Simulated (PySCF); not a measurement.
## Distorted geometries of La(CH3)3

La(CH3)3 (singlet). PySCF 2.14.0, RKS r2SCAN, La lcecp-1-SVP with ECP46, C def2-SVP, H def2-SVP; non-relativistic Hamiltonian with scalar-relativistic core potentials where named; density fitting; no spin-orbit coupling. Relaxed geometry:

```xyz
13

La    0.0000    0.0000    0.9964
C     2.2752    0.0011   -0.0188
H     2.3442    0.7698   -0.8151
H     3.1030    0.2134    0.6885
H     2.5139   -0.9694   -0.4991
C    -1.1386    1.9699   -0.0188
H    -1.8388    1.6452   -0.8151
H    -1.7363    2.5806    0.6885
H    -0.4175    2.6618   -0.4991
C    -1.1367   -1.9709   -0.0188
H    -0.5054   -2.4150   -0.8151
H    -1.3667   -2.7939    0.6885
H    -2.0965   -1.6925   -0.4991
```

**Question.** Order these distorted geometries by energy above the relaxed one, lowest first.
A.
```xyz
13

La    0.1659    0.1318    1.0970
C     2.2302   -0.0527    0.2993
H     2.3147    0.7729   -0.8449
H     2.8732    0.1624    0.9666
H     2.6757   -0.9552   -0.4198
C    -1.3304    1.8942   -0.1591
H    -1.6768    1.6410   -0.9214
H    -1.8004    2.4978    0.4696
H    -0.3670    2.4974   -0.5468
C    -1.0221   -2.1198    0.0479
H    -0.4395   -2.2918   -0.8816
H    -1.6432   -2.6172    0.5530
H    -1.9803   -1.5609   -0.5970
```
B.
```xyz
13

La   -0.0112    0.1399    0.8728
C     2.3486   -0.0804    0.1165
H     2.3263    0.7779   -0.7901
H     3.0610    0.1441    0.7784
H     2.4216   -0.9344   -0.5313
C    -1.2423    1.9294    0.0952
H    -1.9780    1.5814   -0.8581
H    -1.6999    2.5992    0.5703
H    -0.2963    2.7504   -0.4997
C    -1.2160   -1.9862    0.0439
H    -0.5494   -2.3121   -0.8711
H    -1.2571   -2.8911    0.7029
H    -1.9073   -1.7183   -0.5669
```
C.
```xyz
13

La    0.1074    0.0333    0.9940
C     2.2780   -0.0286   -0.0953
H     2.3708    0.8660   -0.9006
H     3.0194    0.2522    0.7188
H     2.5069   -1.0819   -0.4819
C    -1.1781    1.8250    0.0325
H    -1.8617    1.6444   -0.7483
H    -1.7445    2.6226    0.7177
H    -0.4994    2.6601   -0.4459
C    -1.1140   -1.9082   -0.1419
H    -0.5053   -2.4222   -0.8201
H    -1.2772   -2.7705    0.6070
H    -2.1022   -1.6923   -0.3731
```

**Answer.** C (0.97 eV), B (3.35 eV), A (5.89 eV).

**Question.** Which forces (eV/Å) act in the one that lies 5.89 eV up?

**Answer.** 
```
La   -4.44  -0.65   0.30
C    -1.66  -2.28 -12.27
H    -0.20  -1.58   3.62
H     5.93   2.20   5.25
H    -1.09   1.60   2.22
C    11.94   1.77   9.41
H    -6.83  -4.39 -12.77
H    -2.83   3.02   2.85
H    -1.52  -0.70   0.82
C     3.03   8.94  -6.10
H    -0.04  -1.44   0.77
H    -4.50  -6.07   4.40
H     2.21  -0.43   1.49
```
Forces carry noise of the integration grid, about 0.01 to 0.03 eV/Å.

No frequency check is given that shows the relaxed geometry to be a minimum.

Cost: 4 timed runs behind this (inputs of 13 atoms) took 15 s to 4.1 min of wall time each, on 2 threads of Intel Xeon Platinum 8259CL (Skylake/Cascade Lake). The hosts were shared, so the times are rough.
